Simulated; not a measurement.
# Nudged elastic band run: C$_{2}$H$_{7}$BFN

Input:

```yaml
crystal:
  periodic: [false, false, false]
  atoms:
    - { symbol: B, position_ang: [-0.298129, -1.210541, -0.936797] }
    - { symbol: F, position_ang: [0.34053, -1.320066, -2.100001] }
    - { symbol: "N", position_ang: [-0.035928, -0.131621, -0.0968] }
    - { symbol: C, position_ang: [-0.701, 0.031606, 1.174202] }
    - { symbol: C, position_ang: [0.916557, 0.906553, -0.422723] }
    - { symbol: H, position_ang: [1.371171, 0.709866, -1.389333] }
    - { symbol: H, position_ang: [-1.092761, -2.058645, -0.645667] }
    - { symbol: H, position_ang: [-1.399889, -0.784447, 1.343153] }
    - { symbol: H, position_ang: [-1.259428, 0.971659, 1.210538] }
    - { symbol: H, position_ang: [0.018016, 0.04086, 1.998718] }
    - { symbol: H, position_ang: [0.430173, 1.885602, -0.462892] }
    - { symbol: H, position_ang: [1.710688, 0.959172, 0.327801] }
magnetization:
  spin_polarized: true
basis:
  gaussian: { orbitals: def2-SVP }
hamiltonian:
  xc: hf
neb:
  order_check: false
  images: 5
  f_tol: 0.03
  max_iterations: 60
  final_atoms:
    - { symbol: B, position_ang: [-0.27585368, -0.85192048, -0.61303445] }
    - { symbol: F, position_ang: [1.73509719, -0.42439622, -3.1638952] }
    - { symbol: "N", position_ang: [-0.4230053, -0.13471132, 0.49737332] }
    - { symbol: C, position_ang: [-0.93867137, 0.20759624, 1.78330194] }
    - { symbol: C, position_ang: [0.55480137, 0.47542411, -0.38706381] }
    - { symbol: H, position_ang: [1.31863079, -0.24880901, -2.37909419] }
    - { symbol: H, position_ang: [-0.60220245, -1.80847957, -1.23101759] }
    - { symbol: H, position_ang: [-1.67159965, -0.53572302, 2.09263223] }
    - { symbol: H, position_ang: [-1.42119334, 1.18664647, 1.75959398] }
    - { symbol: H, position_ang: [-0.13864634, 0.24083769, 2.52559462] }
    - { symbol: H, position_ang: [0.27159152, 1.42717096, -0.8400965] }
    - { symbol: H, position_ang: [1.59105127, 0.46636215, -0.04409535] }
  initial_path:
    images:
      - { positions_ang: [[-0.298129, -1.210541, -0.936797], [0.34053, -1.320066, -2.100001], [-0.035928, -0.131621, -0.0968], [-0.701, 0.031606, 1.174202], [0.916557, 0.906553, -0.422723], [1.371171, 0.709866, -1.389333], [-1.092761, -2.058645, -0.645667], [-1.399889, -0.784447, 1.343153], [-1.259428, 0.971659, 1.210538], [0.018016, 0.04086, 1.998718], [0.430173, 1.885602, -0.462892], [1.710688, 0.959172, 0.327801]] }
      - { positions_ang: [[-0.29397355, -1.06207932, -0.97499976], [0.63742316, -1.35755684, -1.85100511], [-0.16196243, -0.09350046, -0.03483613], [-0.69007718, 0.02717158, 1.28166596], [0.80424264, 0.87470776, -0.47512272], [1.29354064, 0.39913686, -1.36885025], [-1.05579092, -1.77578171, -1.05226882], [-1.38964053, -0.78027299, 1.48026347], [-1.20828965, 0.97441257, 1.39813887], [0.09674085, -0.01476342, 2.02372458], [0.34647565, 1.82294237, -0.66193099], [1.62131132, 0.98558159, 0.23541989]] }
      - { positions_ang: [[-0.2898181, -0.91361765, -1.01320251], [0.93431632, -1.39504767, -1.60200921], [-0.28799686, -0.05537993, 0.02712773], [-0.67915437, 0.02273716, 1.38912992], [0.69192828, 0.84286251, -0.52752244], [1.21591027, 0.08840772, -1.34836749], [-1.01882084, -1.49291842, -1.45887063], [-1.37939207, -0.77609897, 1.61737393], [-1.15715129, 0.97716615, 1.58573974], [0.17546569, -0.07038683, 2.04873116], [0.26277831, 1.76028275, -0.86096998], [1.53193464, 1.01199119, 0.14303878]] }
      - { positions_ang: [[-0.28566265, -0.76515597, -1.05140527], [1.23120948, -1.43253851, -1.35301332], [-0.41403129, -0.01725939, 0.0890916], [-0.66823155, 0.01830274, 1.49659387], [0.57961393, 0.81101727, -0.57992216], [1.13827991, -0.22232142, -1.32788474], [-0.98185075, -1.21005513, -1.86547245], [-1.3691436, -0.77192496, 1.7544844], [-1.10601294, 0.97991972, 1.77334062], [0.25419054, -0.12601025, 2.07373775], [0.17908096, 1.69762312, -1.06000897], [1.44255797, 1.03840078, 0.05065768]] }
      - { positions_ang: [[-0.282393, -0.79407747, -0.90528166], [1.39917205, -1.09649108, -1.95664061], [-0.41702263, -0.05641003, 0.22518551], [-0.75837816, 0.08140057, 1.59216323], [0.57134307, 0.69915288, -0.51563605], [1.19839687, -0.23115061, -1.67828789], [-0.85530132, -1.40952995, -1.6539875], [-1.46996228, -0.69319098, 1.86720034], [-1.21107307, 1.04882864, 1.7687584], [0.12324491, -0.0037276, 2.2243567], [0.20991781, 1.6074724, -0.98670482], [1.49205574, 0.84772124, 0.01907333]] }
      - { positions_ang: [[-0.27912334, -0.82299898, -0.75915805], [1.56713462, -0.76044365, -2.56026791], [-0.42001397, -0.09556068, 0.36127942], [-0.84852477, 0.14449841, 1.68773259], [0.56307222, 0.5872885, -0.45134993], [1.25851383, -0.23997981, -2.02869104], [-0.72875188, -1.60900476, -1.44250255], [-1.57078096, -0.614457, 1.97991629], [-1.31613321, 1.11773756, 1.76417619], [-0.00770071, 0.11855504, 2.37497566], [0.24075467, 1.51732168, -0.91340066], [1.5415535, 0.65704169, -0.01251101]] }
      - { positions_ang: [[-0.27585368, -0.85192048, -0.61303445], [1.73509719, -0.42439622, -3.1638952], [-0.4230053, -0.13471132, 0.49737332], [-0.93867137, 0.20759624, 1.78330194], [0.55480137, 0.47542411, -0.38706381], [1.31863079, -0.24880901, -2.37909419], [-0.60220245, -1.80847957, -1.23101759], [-1.67159965, -0.53572302, 2.09263223], [-1.42119334, 1.18664647, 1.75959398], [-0.13864634, 0.24083769, 2.52559462], [0.27159152, 1.42717096, -0.8400965], [1.59105127, 0.46636215, -0.04409535]] }
```

Command:

```bash
$ dft run input.yaml --threads 2 --pin off --max-ram 3072MiB --backend cpu --events-out ev --progress --plain --runs-dir out
```

Output, in part (warnings, iteration lines):

```
NEB end point (image 0): max|allowed force component| = 1.759e-2 eV/Å (the criterion of neb.relax_end_points is 1.000e-2)
NEB end point (image 6): max|allowed force component| = 2.043e-2 eV/Å (the criterion of neb.relax_end_points is 1.000e-2)
NEB iter   1: max|band force component| = 7.095e0 eV/Å  barrier→ = 5.3271 eV  barrier← = 1.6928 eV  Δτ_max = 0.1996 Å  (235 SCF iters)
NEB iter   2: max|band force component| = 2.282e0 eV/Å  barrier→ = 4.8391 eV  barrier← = 1.2048 eV  Δτ_max = 0.1972 Å  (161 SCF iters)
NEB iter   3: max|band force component| = 1.586e0 eV/Å  barrier→ = 4.8858 eV  barrier← = 1.2514 eV  Δτ_max = 0.2000 Å  (158 SCF iters)
NEB iter   4: max|band force component| = 1.134e0 eV/Å  barrier→ = 5.6691 eV  barrier← = 2.0348 eV  Δτ_max = 0.2000 Å  (165 SCF iters)
NEB iter   5: max|band force component| = 8.533e0 eV/Å  barrier→ = 5.4005 eV  barrier← = 1.7662 eV  Δτ_max = 0.1018 Å  (156 SCF iters)
NEB iter   6: max|band force component| = 2.059e0 eV/Å  barrier→ = 5.0678 eV  barrier← = 1.4335 eV  Δτ_max = 0.2000 Å  (155 SCF iters)
NEB iter   7: max|band force component| = 5.958e0 eV/Å  barrier→ = 5.2394 eV  barrier← = 1.6051 eV  Δτ_max = 0.0982 Å  (155 SCF iters)
NEB iter   8: max|band force component| = 8.514e-1 eV/Å  barrier→ = 4.7463 eV  barrier← = 1.1120 eV  Δτ_max = 0.2000 Å  (138 SCF iters)
NEB iter   9: max|band force component| = 9.278e-1 eV/Å  barrier→ = 4.5811 eV  barrier← = 0.9468 eV  Δτ_max = 0.1018 Å  (162 SCF iters)
NEB iter  10: max|band force component| = 9.215e-1 eV/Å  barrier→ = 4.3551 eV  barrier← = 0.7208 eV  Δτ_max = 0.1028 Å  (160 SCF iters)
NEB iter  11: max|band force component| = 1.444e0 eV/Å  barrier→ = 4.2031 eV  barrier← = 0.5688 eV  Δτ_max = 0.0500 Å  (155 SCF iters)
NEB iter  12: max|band force component| = 6.870e-1 eV/Å  barrier→ = 4.1307 eV  barrier← = 0.4964 eV  Δτ_max = 0.1013 Å  (140 SCF iters)
NEB iter  13: max|band force component| = 6.704e-1 eV/Å  barrier→ = 4.0439 eV  barrier← = 0.4096 eV  Δτ_max = 0.1995 Å  (163 SCF iters)
NEB iter  14: max|band force component| = 3.187e-1 eV/Å  barrier→ = 3.9322 eV  barrier← = 0.2979 eV  CI = image 3  Δτ_max = 0.2000 Å  (161 SCF iters)
NEB iter  15: max|band force component| = 3.813e-1 eV/Å  barrier→ = 3.9297 eV  barrier← = 0.2954 eV  CI = image 3  Δτ_max = 0.0991 Å  (150 SCF iters)
NEB iter  16: max|band force component| = 5.345e-1 eV/Å  barrier→ = 3.9337 eV  barrier← = 0.2993 eV  CI = image 3  Δτ_max = 0.0990 Å  (133 SCF iters)
NEB iter  17: max|band force component| = 1.133e0 eV/Å  barrier→ = 3.9614 eV  barrier← = 0.3271 eV  CI = image 3  Δτ_max = 0.0501 Å  (142 SCF iters)
NEB iter  18: max|band force component| = 1.300e0 eV/Å  barrier→ = 3.9977 eV  barrier← = 0.3633 eV  CI = image 3  Δτ_max = 0.1003 Å  (133 SCF iters)
NEB iter  19: max|band force component| = 1.777e0 eV/Å  barrier→ = 4.1379 eV  barrier← = 0.5036 eV  CI = image 3  Δτ_max = 0.0988 Å  (146 SCF iters)
NEB iter  20: max|band force component| = 1.489e0 eV/Å  barrier→ = 4.1999 eV  barrier← = 0.5656 eV  CI = image 3  Δτ_max = 0.1999 Å  (156 SCF iters)
NEB iter  21: max|band force component| = 1.950e0 eV/Å  barrier→ = 4.3773 eV  barrier← = 0.7429 eV  CI = image 3  Δτ_max = 0.1996 Å  (155 SCF iters)
NEB iter  22: max|band force component| = 2.082e0 eV/Å  barrier→ = 4.5018 eV  barrier← = 0.8674 eV  CI = image 3  Δτ_max = 0.2000 Å  (155 SCF iters)
NEB iter  23: max|band force component| = 1.716e0 eV/Å  barrier→ = 4.6369 eV  barrier← = 1.0026 eV  CI = image 3  Δτ_max = 0.1974 Å  (154 SCF iters)
NEB iter  24: max|band force component| = 1.371e0 eV/Å  barrier→ = 4.8331 eV  barrier← = 1.1987 eV  CI = image 3  Δτ_max = 0.2000 Å  (159 SCF iters)
NEB iter  25: max|band force component| = 2.456e0 eV/Å  barrier→ = 5.7429 eV  barrier← = 2.1086 eV  CI = image 3  Δτ_max = 0.1001 Å  (161 SCF iters)
NEB iter  26: max|band force component| = 2.402e0 eV/Å  barrier→ = 5.8178 eV  barrier← = 2.1835 eV  CI = image 3  Δτ_max = 0.1976 Å  (160 SCF iters)
NEB iter  27: max|band force component| = 1.691e0 eV/Å  barrier→ = 5.5151 eV  barrier← = 1.8807 eV  CI = image 3  Δτ_max = 0.2000 Å  (148 SCF iters)
NEB iter  28: max|band force component| = 1.151e0 eV/Å  barrier→ = 5.3169 eV  barrier← = 1.6826 eV  CI = image 3  Δτ_max = 0.2000 Å  (153 SCF iters)
NEB iter  29: max|band force component| = 4.861e-1 eV/Å  barrier→ = 5.2283 eV  barrier← = 1.5939 eV  CI = image 3  Δτ_max = 0.2000 Å  (156 SCF iters)
NEB iter  30: max|band force component| = 3.641e-1 eV/Å  barrier→ = 5.1960 eV  barrier← = 1.5617 eV  CI = image 3  Δτ_max = 0.1450 Å  (157 SCF iters)
NEB iter  31: max|band force component| = 2.760e-1 eV/Å  barrier→ = 5.1772 eV  barrier← = 1.5429 eV  CI = image 3  Δτ_max = 0.1587 Å  (157 SCF iters)
NEB iter  32: max|band force component| = 2.910e-1 eV/Å  barrier→ = 5.1662 eV  barrier← = 1.5319 eV  CI = image 3  Δτ_max = 0.0793 Å  (143 SCF iters)
NEB iter  33: max|band force component| = 2.170e-1 eV/Å  barrier→ = 5.1588 eV  barrier← = 1.5245 eV  CI = image 3  Δτ_max = 0.0794 Å  (137 SCF iters)
NEB iter  34: max|band force component| = 3.195e-1 eV/Å  barrier→ = 5.1532 eV  barrier← = 1.5189 eV  CI = image 3  Δτ_max = 0.0397 Å  (146 SCF iters)
NEB iter  35: max|band force component| = 2.725e-1 eV/Å  barrier→ = 5.1490 eV  barrier← = 1.5147 eV  CI = image 3  Δτ_max = 0.0398 Å  (132 SCF iters)
NEB iter  36: max|band force component| = 1.444e-1 eV/Å  barrier→ = 5.1449 eV  barrier← = 1.5106 eV  CI = image 3  Δτ_max = 0.0795 Å  (132 SCF iters)
NEB iter  37: max|band force component| = 1.687e-1 eV/Å  barrier→ = 5.1410 eV  barrier← = 1.5067 eV  CI = image 3  Δτ_max = 0.0398 Å  (133 SCF iters)
NEB iter  38: max|band force component| = 1.504e-1 eV/Å  barrier→ = 5.1375 eV  barrier← = 1.5032 eV  CI = image 3  Δτ_max = 0.0400 Å  (133 SCF iters)
NEB iter  39: max|band force component| = 1.083e-1 eV/Å  barrier→ = 5.1344 eV  barrier← = 1.5001 eV  CI = image 3  Δτ_max = 0.0398 Å  (133 SCF iters)
NEB iter  40: max|band force component| = 1.476e-1 eV/Å  barrier→ = 5.1312 eV  barrier← = 1.4969 eV  CI = image 3  Δτ_max = 0.0796 Å  (131 SCF iters)
NEB iter  41: max|band force component| = 3.740e-1 eV/Å  barrier→ = 5.1279 eV  barrier← = 1.4936 eV  CI = image 3  Δτ_max = 0.0397 Å  (141 SCF iters)
NEB iter  42: max|band force component| = 4.136e-1 eV/Å  barrier→ = 5.1241 eV  barrier← = 1.4898 eV  CI = image 3  Δτ_max = 0.0199 Å  (135 SCF iters)
NEB iter  43: max|band force component| = 2.575e-1 eV/Å  barrier→ = 5.1223 eV  barrier← = 1.4879 eV  CI = image 3  Δτ_max = 0.0397 Å  (134 SCF iters)
NEB iter  44: max|band force component| = 2.753e-1 eV/Å  barrier→ = 5.1193 eV  barrier← = 1.4850 eV  CI = image 3  Δτ_max = 0.0793 Å  (131 SCF iters)
NEB iter  45: max|band force component| = 3.202e-1 eV/Å  barrier→ = 5.1165 eV  barrier← = 1.4822 eV  CI = image 3  Δτ_max = 0.1582 Å  (138 SCF iters)
NEB iter  46: max|band force component| = 4.415e-1 eV/Å  barrier→ = 5.1140 eV  barrier← = 1.4797 eV  CI = image 3  Δτ_max = 0.0800 Å  (150 SCF iters)
NEB iter  47: max|band force component| = 4.062e-1 eV/Å  barrier→ = 5.1119 eV  barrier← = 1.4776 eV  CI = image 3  Δτ_max = 0.0797 Å  (151 SCF iters)
NEB iter  48: max|band force component| = 3.815e-1 eV/Å  barrier→ = 5.1098 eV  barrier← = 1.4755 eV  CI = image 3  Δτ_max = 0.1588 Å  (149 SCF iters)
NEB iter  49: max|band force component| = 3.000e-1 eV/Å  barrier→ = 5.1074 eV  barrier← = 1.4731 eV  CI = image 3  Δτ_max = 0.0861 Å  (150 SCF iters)
NEB iter  50: max|band force component| = 1.230e0 eV/Å  barrier→ = 5.1052 eV  barrier← = 1.4709 eV  CI = image 3  Δτ_max = 0.0437 Å  (145 SCF iters)
NEB iter  51: max|band force component| = 3.639e-1 eV/Å  barrier→ = 5.1039 eV  barrier← = 1.4696 eV  CI = image 3  Δτ_max = 0.0886 Å  (130 SCF iters)
NEB iter  52: max|band force component| = 2.164e-1 eV/Å  barrier→ = 5.1026 eV  barrier← = 1.4683 eV  CI = image 3  Δτ_max = 0.0854 Å  (140 SCF iters)
NEB iter  53: max|band force component| = 4.697e-2 eV/Å  barrier→ = 5.1012 eV  barrier← = 1.4669 eV  CI = image 3  Δτ_max = 0.0254 Å  (140 SCF iters)
NEB iter  54: max|band force component| = 4.962e-2 eV/Å  barrier→ = 5.0997 eV  barrier← = 1.4653 eV  CI = image 3  Δτ_max = 0.0127 Å  (134 SCF iters)
NEB iter  55: max|band force component| = 4.652e-2 eV/Å  barrier→ = 5.0988 eV  barrier← = 1.4645 eV  CI = image 3  Δτ_max = 0.0127 Å  (135 SCF iters)
NEB iter  56: max|band force component| = 4.751e-2 eV/Å  barrier→ = 5.0979 eV  barrier← = 1.4636 eV  CI = image 3  Δτ_max = 0.0255 Å  (133 SCF iters)
NEB iter  57: max|band force component| = 7.866e-2 eV/Å  barrier→ = 5.0961 eV  barrier← = 1.4618 eV  CI = image 3  Δτ_max = 0.0128 Å  (131 SCF iters)
NEB iter  58: max|band force component| = 1.549e-1 eV/Å  barrier→ = 5.0952 eV  barrier← = 1.4609 eV  CI = image 3  Δτ_max = 0.0064 Å  (137 SCF iters)
NEB iter  59: max|band force component| = 5.254e-2 eV/Å  barrier→ = 5.0947 eV  barrier← = 1.4604 eV  CI = image 3  Δτ_max = 0.0127 Å  (138 SCF iters)
NEB iter  60: max|band force component| = 5.312e-2 eV/Å  barrier→ = 5.0938 eV  barrier← = 1.4595 eV  CI = image 3  Δτ_max = 0.0254 Å  (135 SCF iters)
Error: NEB band did not converge after 60 iterations: max|band force component| = 5.31e-2 eV/Å (threshold 3.0e-2); raise `neb.max_iterations` in a new run, which can start from the last band evaluated (`neb.initial_path`, with `crystal.atoms` and `neb.final_atoms` set to its first and last images), …
```

The run ended unconverged. The band didn't meet its force threshold, so its energies are provisional: the largest band force was still 0.05 eV/Å, and over the last iterations the top stayed at 5.10 eV. The orbitals stay closed-shell, which can raise the energy where a bond breaks towards radicals; this wasn't checked here.

Final band (atoms are numbered from 1 in the order of the input):

```tsv
image	path coordinate (Å)	energy (eV)	B1–F2 (Å)	C5–H6 (Å)	B1–C5 (Å)
0	0.00	0.00	1.33	1.09	2.49
1	0.96	0.40	1.33	1.09	2.40
2	1.93	1.54	1.36	1.10	2.15
3	2.89	5.09	1.78	1.46	1.71
4	4.06	3.72	2.76	2.21	1.58
5	5.24	3.65	3.19	2.31	1.58
6	6.41	3.63	3.28	2.25	1.58
```

Time of the run: 3.1 min on 2 threads of AMD EPYC 9R45 96-Core Processor (Zen 5), with other jobs on the host, peak memory 0.28 GiB.
